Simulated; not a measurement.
`[SiH3]C1N=[C]1[ZnH]` → 2 C• + 5 H• + N• + Si• + Zn (atom)  (atomization)

Isolated molecules relaxed with PBE0-D4/def2-TZVP; ΔE leaves out vibrations. CBS: MP2 limit from def2 TZ/QZ plus the TZ coupled-cluster correction, frozen cores. This one scheme is used for every species, atoms too. Functionals use def2-TZVPP. B3LYP here is the variant with VWN-RPA as its local correlation; programs differ in this. No spin–orbit coupling; open shells (•) take unrestricted orbitals. Spin–orbit coupling would lower the free atoms: a little for C, Si. Scalar relativity is left out up to krypton.

| level | ΔE (kJ/mol) | difference from CCSD(T)/CBS |
| --- | --- | --- |
| r2SCAN-D4 | 3261.0 | 27.7 |
| PBE0-D4 | 3260.2 | 26.9 |
| B3LYP-D4 | 3234.5 | 1.2 |
| r2SCAN | 3255.4 | 22.1 |
| B3LYP | 3197.9 | -35.4 |
| MP2/def2-TZVPP | 3214.3 | -19.0 |
| SCS-MP2/def2-TZVPP | 3203.0 | -30.3 |
| CCSD(T)/def2-TZVPP | 3143.2 | -90.1 |
| SCS-MP2/def2-QZVPP | 3266.4 | 33.1 |
| HF/CBS(def2) | 2224.5 | -1008.8 |
| CCSD(T)/CBS | 3233.3 | 0 |

Largest T1 diagnostic among the species: 0.017.

The D4 term adds +36.6 kJ/mol with B3LYP and +19.2 kJ/mol with PBE0; it sums over pairs of atoms, weighted by their polarisabilities, and B3LYP, whose exchange is more repulsive, gets the larger term. In def2-TZVPP, CCSD(T) changes the Hartree–Fock value by +928.0 kJ/mol (the triples alone add +67.1 kJ/mol) and MP2 by +999.1 kJ/mol; breaking electron pairs costs correlation energy, which Hartree–Fock lacks. From PBE to PBE0 (25 % exact exchange), in def2-TZVPP and without D4, ΔE moves by −69.3 kJ/mol: exact exchange takes away binding that semilocal exchange gives to molecules.

For atomizations the MP2-based limit and the directly extrapolated one differ by several kJ/mol either way, and by 10 to 25 for some Ge, Se and Sn compounds, so smaller differences from it don't rank the levels.

Wall-clock times of runs on species here (10 atoms): PBE0-D4/def2-TZVPP single point, 5.5 s on 2 threads; r2SCAN-D4/def2-TZVPP single point, 7.5 s on 2 threads; B3LYP-D4/def2-TZVPP single point, 9.5 s on 2 threads; PBE0-D4/def2-TZVP relaxation, 12 s on one NVIDIA H100 GPU, with 2 threads. The processor was AMD EPYC 7R13. The hosts and some GPUs were shared, so the times are rough. The program was a development build.
